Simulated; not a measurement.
Reactions of `C#CC#[C][AlH2]`.

Program: an electronic-structure code. Geometries: PBE0-D4/def2-TZVP. ΔE: electronic, gas phase. CCSD(T)/CBS is the MP2 limit (def2-TZVPP, def2-QZVPP) plus CCSD(T) − MP2 in def2-TZVPP, frozen cores. This one scheme is used for every species. DFT in def2-TZVPP. B3LYP here is the variant with VWN-RPA as its local correlation; programs differ in this. For Se outer-core shells are correlated without core-valence functions, which leaves a few kJ/mol of doubt a bond. Scalar relativity is left out up to krypton. One conformer a species, not always the lowest.

```csv
reaction,r2SCAN-D4 (eV),ωB97X-V (eV),B3LYP-D4 (eV),MP2/CBS(def2) (eV),CCSD(T)/CBS(def2) (eV)
`C#CC#[C][AlH2]` + `C1N[SiH2]1` → `[AlH2][N]1C[SiH2]1` + `C#CC#C`,-0.44,-0.49,-0.50,-0.51,-0.49
`C#CC#[C][AlH2]` + CH₄ → `C#CC#CC` + `[AlH3]`,1.01,0.91,0.97,1.04,1.01
`C#CC#[C][AlH2]` + CH₃SH → `CSC#[C][AlH2]` + `C#C`,0.34,0.23,0.33,0.28,0.25
`C#CC#[C][AlH2]` + `C[SiH2]BN` → `C[SiH2]B[NH][AlH2]` + `C#CC#C`,0.05,-0.02,-0.01,-0.01,-0.02
`C#CC#[C][AlH2]` + H₂ → `C#CC#C` + `[AlH3]`,0.65,0.50,0.56,0.66,0.57
`C#CC#[C][AlH2]` + `N[SiH2]O[SiH3]` → `[AlH2][NH][SiH2]O[SiH3]` + `C#CC#C`,-0.34,-0.39,-0.38,-0.38,-0.40
`C#CC#[C][AlH2]` + `O[SiH2]O` → `O[SiH2][O][AlH2]` + `C#CC#C`,-0.91,-0.97,-0.97,-0.95,-0.96
`C#CC#[C][AlH2]` + `CBO` → `O[BH][AlH2]` + `C#CC#CC`,1.46,1.36,1.40,1.53,1.45
`C#CC#[C][AlH2]` + `C[SeH]` → `C[Se][AlH2]` + `C#CC#C`,-0.53,-0.54,-0.52,-0.58,-0.57
`C#CC#[C][AlH2]` + `NC[SiH2]N` → `NC[SiH2][NH][AlH2]` + `C#CC#C`,-0.32,-0.37,-0.35,-0.36,-0.38
```

Largest T1 diagnostic: 0.014, for `O[BH][AlH2]`.

Wall-clock times of runs on species here (2 to 14 atoms): PBE0-D4/def2-TZVPP single point (23 runs), 0.05 to 5.5 s each; wB97X-V/def2-TZVPP single point (23 runs), 0.15 to 15 s each; PBE0-D4/def2-TZVP relaxation (23 runs), 0.15 s to 3.1 min each; PBE0-D4/def2-TZVP vibrational analysis (19 runs), 0.15 s to 3.7 min each. They ran on 2 to 4 threads of various AMD EPYC, Arm Neoverse and Intel Xeon processors (where recorded). Some hosts were shared, and the program was a development build.
